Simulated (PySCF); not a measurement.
Bonding in [Cu(SMe)2]-

[Cu(SMe)2]-, C2H6CuS2 (charge -1 and singlet state).
Geometry (PBE0-D3(BJ)/def2-SVP, Å), atoms numbered from 1 in this order:
```xyz
11
C2H6CuS2 angstrom
Cu     0.975    0.437    0.046
S      1.004    0.175    2.219
C      0.398   -1.539    2.385
H     -0.634   -1.659    2.016
H      0.403   -1.832    3.450
H      1.029   -2.263    1.842
S      0.949    0.697   -2.127
C     -0.729    1.364   -2.395
H     -1.517    0.685   -2.026
H     -0.901    1.510   -3.477
H     -0.879    2.339   -1.902
```

Bond orders from the PBE0/pcSseg-1 (pcSseg-2 on Cu) density (PySCF). Isolated species at its PBE0-D3(BJ)/def2-SVP geometry, gas phase. The pcSseg-1 basis has no diffuse functions, a weakness for an anion.

Set the Mayer orders of the bonds beside their lengths.

| bond | length (Å) | Mayer order |
| --- | --- | --- |
| Cu1–S2 | 2.189 | 0.770 |
| Cu1–S7 | 2.189 | 0.770 |
| S2–C3 | 1.826 | 1.001 |
| C3–H4 | 1.103 | 0.960 |
| C3–H5 | 1.105 | 0.965 |
| C3–H6 | 1.103 | 0.960 |
| S7–C8 | 1.825 | 1.001 |
| C8–H9 | 1.103 | 0.961 |
| C8–H10 | 1.105 | 0.965 |
| C8–H11 | 1.103 | 0.960 |

Sum the orders of all bonds at each heavy atom with more than one neighbour.

Cu1 1.540, S2 1.771, C3 3.886, S7 1.771, C8 3.887. Orders between atoms that aren't bonded are not in these sums.

For a closed shell the Mayer order of atoms A and B is Σ (PS)μν (PS)νμ over the basis functions μ on A and ν on B, with P the density and S the overlap matrix.

Cost: the PBE0/pcSseg-1 Cu:pcSseg-2 NMR shielding run behind this (11 atoms in its input) took 61 s of wall time on one thread of Arm Neoverse N1, with a peak memory of 1 GiB. The host was shared with other jobs, which can slow a run.
